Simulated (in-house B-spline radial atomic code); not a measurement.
Ionisation energies with and without relativity, with size and susceptibility from the Dirac run. Dirac energy differences include first-order Breit, QED and recoil terms. NIST's values go from ground level to ground level; the uncertainty of those that are theory runs from under 0.1 % in few-electron ions to several per cent in heavy many-electron ones. Computed with an all-electron radial atomic-structure program (B-spline basis): non-relativistic Hartree-Fock and Dirac-Hartree-Fock, averages of the configuration (point nuclei without relativity, finite nuclei with it).

```json
{"ion": "Ta4+", "configuration": "[Xe] 4f14 5d1", "configuration after": "[Xe] 4f14", "ionisation non-relativistic (eV)": "47.91", "ionisation Dirac Breit and QED (eV)": "46.68", "tabulated value (eV)": "48.272", "radius at density 0.001 (bohr)": "3.064", "diamagnetic susceptibility (10⁻⁶ cm³/mol)": "-23.772"}
{"ion": "W4+", "configuration": "[Xe] 4f14 5d2", "configuration after": "[Xe] 4f14 5d1", "ionisation non-relativistic (eV)": "50.36", "ionisation Dirac Breit and QED (eV)": "49.06", "tabulated value (eV)": "51.6", "radius at density 0.001 (bohr)": "3.147", "diamagnetic susceptibility (10⁻⁶ cm³/mol)": "-24.647"}
{"ion": "Re4+", "configuration": "[Xe] 4f14 5d3", "configuration after": "[Xe] 4f14 5d2", "ionisation non-relativistic (eV)": "52.81", "ionisation Dirac Breit and QED (eV)": "51.45", "tabulated value (eV)": "51.9", "radius at density 0.001 (bohr)": "3.172", "diamagnetic susceptibility (10⁻⁶ cm³/mol)": "-25.312"}
{"ion": "Os4+", "configuration": "[Xe] 4f14 5d4", "configuration after": "[Xe] 4f14 5d3", "ionisation non-relativistic (eV)": "55.27", "ionisation Dirac Breit and QED (eV)": "53.84", "tabulated value (eV)": "55", "radius at density 0.001 (bohr)": "3.168", "diamagnetic susceptibility (10⁻⁶ cm³/mol)": "-25.809"}
{"ion": "Ir4+", "configuration": "[Xe] 4f14 5d5", "configuration after": "[Xe] 4f14 5d4", "ionisation non-relativistic (eV)": "57.73", "ionisation Dirac Breit and QED (eV)": "56.24", "tabulated value (eV)": "57", "radius at density 0.001 (bohr)": "3.149", "diamagnetic susceptibility (10⁻⁶ cm³/mol)": "-26.173"}
{"ion": "Pt4+", "configuration": "[Xe] 4f14 5d6", "configuration after": "[Xe] 4f14 5d5", "ionisation non-relativistic (eV)": "60.20", "ionisation Dirac Breit and QED (eV)": "58.64", "tabulated value (eV)": "56", "radius at density 0.001 (bohr)": "3.122", "diamagnetic susceptibility (10⁻⁶ cm³/mol)": "-26.431"}
{"ion": "Au4+", "configuration": "[Xe] 4f14 5d7", "configuration after": "[Xe] 4f14 5d6", "ionisation non-relativistic (eV)": "62.67", "ionisation Dirac Breit and QED (eV)": "61.05", "tabulated value (eV)": "60", "radius at density 0.001 (bohr)": "3.089", "diamagnetic susceptibility (10⁻⁶ cm³/mol)": "-26.602"}
{"ion": "Hg4+", "configuration": "[Xe] 4f14 5d8", "configuration after": "[Xe] 4f14 5d7", "ionisation non-relativistic (eV)": "65.16", "ionisation Dirac Breit and QED (eV)": "63.47", "tabulated value (eV)": "61.2", "radius at density 0.001 (bohr)": "3.053", "diamagnetic susceptibility (10⁻⁶ cm³/mol)": "-26.703"}
{"ion": "Tl4+", "configuration": "[Xe] 4f14 5d9", "configuration after": "[Xe] 4f14 5d8", "ionisation non-relativistic (eV)": "67.66", "ionisation Dirac Breit and QED (eV)": "65.90", "tabulated value (eV)": "62.6", "radius at density 0.001 (bohr)": "3.016", "diamagnetic susceptibility (10⁻⁶ cm³/mol)": "-26.747"}
{"ion": "Pb4+", "configuration": "[Xe] 4f14 5d10", "configuration after": "[Xe] 4f14 5d9", "ionisation non-relativistic (eV)": "70.17", "ionisation Dirac Breit and QED (eV)": "68.34", "tabulated value (eV)": "68.8", "radius at density 0.001 (bohr)": "2.978", "diamagnetic susceptibility (10⁻⁶ cm³/mol)": "-26.743"}
{"ion": "Bi4+", "configuration": "[Xe] 4f14 5d10 6s1", "configuration after": "[Xe] 4f14 5d10", "ionisation non-relativistic (eV)": "48.42", "ionisation Dirac Breit and QED (eV)": "54.18", "tabulated value (eV)": "54.856", "radius at density 0.001 (bohr)": "3.216", "diamagnetic susceptibility (10⁻⁶ cm³/mol)": "-28.376"}
{"ion": "Po4+", "configuration": "[Xe] 4f14 5d10 6s2", "configuration after": "[Xe] 4f14 5d10 6s1", "ionisation non-relativistic (eV)": "50.62", "ionisation Dirac Breit and QED (eV)": "56.60", "tabulated value (eV)": "57", "radius at density 0.001 (bohr)": "3.312", "diamagnetic susceptibility (10⁻⁶ cm³/mol)": "-29.737"}
{"ion": "At4+", "configuration": "[Xe] 4f14 5d10 6s2 6p1", "configuration after": "[Xe] 4f14 5d10 6s2", "ionisation non-relativistic (eV)": "45.53", "ionisation Dirac Breit and QED (eV)": "46.79", "tabulated value (eV)": "50.39", "radius at density 0.001 (bohr)": "3.507", "diamagnetic susceptibility (10⁻⁶ cm³/mol)": "-31.923"}
```

Cost: 52 timed runs behind this took 0.07 to 2.8 s of wall time each (median 0.68 s), on one thread (processor not recorded).
